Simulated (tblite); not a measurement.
A geometry optimisation, step by step.

Compound: C6H8ClFO2.
Numbering: `[CH3:1][O:2][C@@:3]1([C:4](=[O:5])[Cl:6])[CH2:7][C@@:8]1([CH3:9])[F:10]` (hydrogens: H11, H12, H13 on C1; H14, H15 on C7; H16, H17, H18 on C9)

Computed with GFN2-xTB (tblite), gas phase: L-BFGS steps from a force-field or distance-geometry start until the largest atomic force falls under 0.01 eV/Å. 6 of its 96 geometries are shown.

Step 0: E = -932.4969 eV, largest atomic force 3.281 eV/Å
```
atom  x, y, z in Å  |  force x, y, z in eV/Å
C1      2.342    0.568    0.734    0.852  -1.746   1.888
O2      0.998    0.655    1.270    1.363   0.001  -1.755
C3      0.269    0.181    0.174   -1.111   1.539   0.936
C4      0.216    1.098   -1.015    0.988  -0.666  -3.057
O5      0.427    0.748   -2.178   -0.801   0.966   2.973
Cl6    -0.218    2.833   -0.697    0.335  -1.360   0.070
C7      0.040   -1.298    0.109   -0.838   0.018  -0.142
C8     -1.118   -0.322    0.513    0.896  -1.456  -1.216
C9     -2.242   -0.437   -0.485   -2.350  -0.127   0.998
F10    -1.416   -0.239    1.831   -0.418  -0.254  -0.182
H11     3.094    0.918    1.476   -0.775   0.163  -0.453
H12     2.601   -0.534    0.570   -0.349   1.016   0.189
H13     2.441    1.027   -0.222    0.079   0.737  -0.435
H14     0.325   -1.923    0.971    0.441   0.445  -0.910
H15    -0.003   -1.716   -0.934   -0.040   0.178   1.463
H16    -2.410   -1.515   -0.681    0.101   0.537  -0.052
H17    -2.116    0.069   -1.441    0.183   0.083   0.375
H18    -3.236   -0.108   -0.004    1.444  -0.072  -0.690
```

Step 19: E = -933.5321 eV, largest atomic force 0.259 eV/Å
```
atom  x, y, z in Å  |  force x, y, z in eV/Å
C1      2.359    0.583    0.803   -0.010   0.049   0.094
O2      0.986    0.739    1.109   -0.181  -0.019  -0.001
C3      0.180    0.209    0.113   -0.021  -0.070  -0.106
C4      0.161    1.026   -1.139    0.102  -0.035  -0.097
O5      0.246    0.638   -2.260   -0.116  -0.012   0.024
Cl6    -0.005    2.753   -0.795    0.065  -0.245   0.018
C7      0.070   -1.313    0.047    0.017   0.006   0.005
C8     -1.118   -0.515    0.472   -0.020  -0.085  -0.069
C9     -2.341   -0.406   -0.418    0.132   0.042   0.064
F10    -1.417   -0.568    1.802   -0.085   0.044  -0.139
H11     2.892    1.004    1.645    0.125   0.033   0.155
H12     2.619   -0.470    0.679    0.034  -0.078   0.034
H13     2.641    1.118   -0.106   -0.048   0.081  -0.089
H14     0.594   -1.817    0.850   -0.011   0.010  -0.089
H15     0.050   -1.857   -0.886    0.013   0.229  -0.036
H16    -2.710   -1.391   -0.714    0.074   0.124   0.215
H17    -2.089    0.142   -1.322   -0.071  -0.040  -0.002
H18    -3.127    0.132    0.108    0.002  -0.033   0.020
```

Step 38: E = -933.6784 eV, largest atomic force 0.135 eV/Å
```
atom  x, y, z in Å  |  force x, y, z in eV/Å
C1      2.329    0.679    0.976   -0.043  -0.047  -0.008
O2      0.918    0.739    1.095   -0.088  -0.061  -0.064
C3      0.224    0.180    0.040   -0.095   0.006  -0.055
C4      0.172    0.935   -1.235   -0.070   0.004  -0.004
O5     -0.095    0.482   -2.306   -0.010   0.005  -0.037
Cl6     0.450    2.656   -1.050    0.084  -0.013   0.081
C7      0.101   -1.337   -0.123    0.030   0.070  -0.061
C8     -1.074   -0.582    0.387   -0.006  -0.014   0.026
C9     -2.381   -0.386   -0.334    0.005   0.003  -0.018
F10    -1.290   -0.699    1.727    0.056   0.001   0.081
H11     2.711    1.120    1.892    0.039  -0.011   0.025
H12     2.677   -0.352    0.879    0.005  -0.068   0.056
H13     2.689    1.248    0.117   -0.021   0.080  -0.056
H14     0.643   -1.964    0.570   -0.029   0.085   0.047
H15     0.067   -1.695   -1.140   -0.003  -0.027  -0.014
H16    -2.932   -1.323   -0.394    0.081  -0.078   0.074
H17    -2.233   -0.016   -1.342    0.057   0.011  -0.030
H18    -2.983    0.321    0.232    0.010   0.055  -0.041
```

Step 57: E = -933.7128 eV, largest atomic force 0.093 eV/Å
```
atom  x, y, z in Å  |  force x, y, z in eV/Å
C1      2.298    0.660    0.983    0.046   0.002   0.013
O2      0.887    0.746    1.077    0.059  -0.022  -0.034
C3      0.198    0.210    0.009   -0.020   0.030  -0.009
C4      0.148    0.996   -1.242   -0.004   0.017  -0.056
O5     -0.223    0.619   -2.312   -0.025  -0.030   0.084
Cl6     0.681    2.657   -1.028   -0.030  -0.011   0.000
C7      0.105   -1.312   -0.147   -0.011   0.024   0.008
C8     -1.070   -0.581    0.391   -0.022   0.040   0.017
C9     -2.380   -0.440   -0.326   -0.007   0.008  -0.018
F10    -1.253   -0.667    1.738    0.020  -0.046   0.007
H11     2.677    1.097    1.903   -0.003   0.007   0.021
H12     2.635   -0.379    0.909   -0.028  -0.001  -0.016
H13     2.680    1.227    0.129   -0.004  -0.046   0.016
H14     0.688   -1.904    0.541    0.000   0.021   0.021
H15     0.037   -1.695   -1.153    0.035   0.020  -0.012
H16    -2.937   -1.372   -0.245    0.002   0.009   0.008
H17    -2.219   -0.210   -1.373   -0.002  -0.020  -0.042
H18    -2.962    0.355    0.135   -0.004  -0.003  -0.009
```

Step 76: E = -933.7214 eV, largest atomic force 0.032 eV/Å
```
atom  x, y, z in Å  |  force x, y, z in eV/Å
C1      2.302    0.633    0.993    0.002   0.003   0.001
O2      0.894    0.778    1.072   -0.001   0.008   0.009
C3      0.190    0.242    0.014    0.006   0.002  -0.006
C4      0.110    1.026   -1.236    0.008   0.031  -0.002
O5     -0.319    0.652   -2.284    0.003  -0.018  -0.004
Cl6     0.693    2.671   -1.052   -0.009  -0.002   0.007
C7      0.124   -1.279   -0.150   -0.003  -0.014   0.003
C8     -1.066   -0.572    0.389   -0.003  -0.009  -0.015
C9     -2.374   -0.456   -0.336   -0.014  -0.004  -0.012
F10    -1.250   -0.685    1.734    0.009   0.000  -0.004
H11     2.690    1.066    1.911   -0.001   0.001   0.003
H12     2.594   -0.419    0.931   -0.003  -0.002   0.004
H13     2.713    1.171    0.133    0.002  -0.009  -0.006
H14     0.710   -1.859    0.547    0.008   0.003   0.007
H15     0.085   -1.661   -1.158   -0.019   0.009  -0.002
H16    -2.945   -1.371   -0.185    0.004  -0.004   0.009
H17    -2.212   -0.309   -1.399    0.003  -0.002   0.000
H18    -2.947    0.379    0.063    0.004   0.007   0.006
```

Step 95: E = -933.7220 eV, largest atomic force 0.009 eV/Å
```
atom  x, y, z in Å  |  force x, y, z in eV/Å
C1      2.300    0.627    0.997   -0.001   0.001   0.000
O2      0.894    0.784    1.068   -0.003   0.001   0.005
C3      0.191    0.245    0.009    0.004  -0.001   0.000
C4      0.109    1.032   -1.239   -0.003   0.004   0.004
O5     -0.306    0.652   -2.292   -0.002   0.001  -0.006
Cl6     0.666    2.683   -1.045    0.001  -0.002   0.000
C7      0.127   -1.276   -0.157   -0.001  -0.002   0.002
C8     -1.062   -0.572    0.386    0.001  -0.002   0.000
C9     -2.374   -0.458   -0.333    0.000   0.001  -0.003
F10    -1.240   -0.684    1.733   -0.001  -0.006   0.002
H11     2.687    1.074    1.910    0.000   0.002   0.000
H12     2.584   -0.429    0.958    0.001   0.000   0.004
H13     2.719    1.144    0.130    0.000   0.000  -0.009
H14     0.718   -1.855    0.536    0.000  -0.005   0.000
H15     0.082   -1.652   -1.167   -0.001   0.000   0.004
H16    -2.951   -1.366   -0.162    0.006   0.001   0.001
H17    -2.216   -0.331   -1.399   -0.002   0.002  -0.005
H18    -2.938    0.388    0.055    0.000   0.004   0.000
```

Task: Summarise the path.

Result: The energy falls by 28.25 kcal/mol from step 0 to step 95; nine tenths of that is first reached at step 25. It falls at every step. The largest force goes from 3.281 to 0.009 eV/Å. Among the bonds C7–C8 changes most, from 1.567 to 1.485 Å; the atoms move by 0.496 Å rms after alignment.

Task: Follow the three bonds and two angles with the largest change from start to end.

Result: 
```
step  E above end (kcal/mol)  largest force (eV/Å)  C7–C8 (Å)  C9–H18 (Å)  C4–Cl6 (Å)  C1–O2–C3 (°)  C7–C8–C9 (°)
   0                   28.25                 3.281      1.567       1.152       1.817          99.9         109.4
   4                   11.89                 0.600      1.487       1.084       1.757         106.4         114.3
   8                    7.95                 0.431      1.501       1.088       1.757         108.4         115.5
  12                    6.43                 0.218      1.494       1.086       1.761         110.6         117.1
  17                    4.90                 0.355      1.494       1.088       1.753         111.5         120.2
  21                    3.87                 0.335      1.489       1.088       1.772         111.7         122.4
  25                    2.82                 0.188      1.492       1.089       1.751         112.0         126.0
  29                    2.08                 0.216      1.491       1.089       1.759         112.7         126.4
  33                    1.67                 0.152      1.491       1.090       1.754         113.2         127.4
  37                    1.12                 0.144      1.491       1.090       1.750         114.5         126.6
  41                    0.78                 0.093      1.484       1.087       1.755         115.4         124.7
  45                    0.62                 0.117      1.488       1.090       1.750         115.9         124.7
  50                    0.39                 0.103      1.484       1.087       1.757         115.6         124.3
  54                    0.28                 0.083      1.486       1.089       1.754         115.5         124.4
  58                    0.19                 0.095      1.485       1.088       1.759         115.0         124.3
  62                    0.10                 0.088      1.485       1.088       1.754         115.3         124.1
  66                    0.04                 0.048      1.484       1.088       1.757         114.9         124.2
  70                    0.03                 0.026      1.485       1.089       1.755         115.0         124.3
  74                    0.02                 0.024      1.485       1.088       1.755         115.1         124.1
  78                    0.01                 0.016      1.485       1.088       1.754         115.1         124.0
  83                    0.01                 0.011      1.484       1.088       1.754         114.9         124.0
  87                    0.00                 0.017      1.485       1.088       1.754         115.0         124.0
  91                    0.00                 0.012      1.485       1.088       1.754         115.0         124.0
  95                    0.00                 0.009      1.485       1.088       1.754         115.1         124.1
```

The cost below is that of the whole relaxation. Hardware: an Arm Neoverse V1 with one thread, no GPU, shared host. Cost: 0.83 s.
